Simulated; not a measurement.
Results of a calculation; reference values are marked as such.
Np15+, 78 electrons, occupied as [Xe] 4f14 5d10 (the NIST ground configuration). Code: a radial shooting solver on a logarithmic mesh with Libxc functionals. Model: scalar-relativistic Kohn-Sham, LDA (Slater exchange, VWN5 correlation), spin-polarised, spherical densities, finite nucleus; Fermi nuclear charge, rms radius 5.7436 fm.

X-ray form factor f0, the Fourier transform of the density (f0(0) = 78):

| sin(theta)/lambda (1/angstrom) | f0 (electrons) |
|---|---|
| 0.05 | 77.692 |
| 0.1 | 76.784 |
| 0.15 | 75.318 |
| 0.2 | 73.365 |
| 0.25 | 71.010 |
| 0.3 | 68.352 |
| 0.4 | 62.524 |
| 0.5 | 56.606 |
| 0.6 | 51.111 |
| 0.8 | 42.204 |
| 1 | 35.768 |
| 1.25 | 29.672 |
| 1.5 | 24.737 |
| 2 | 17.880 |

Run time: the run behind this took 0.28 s on one thread (processor not recorded).
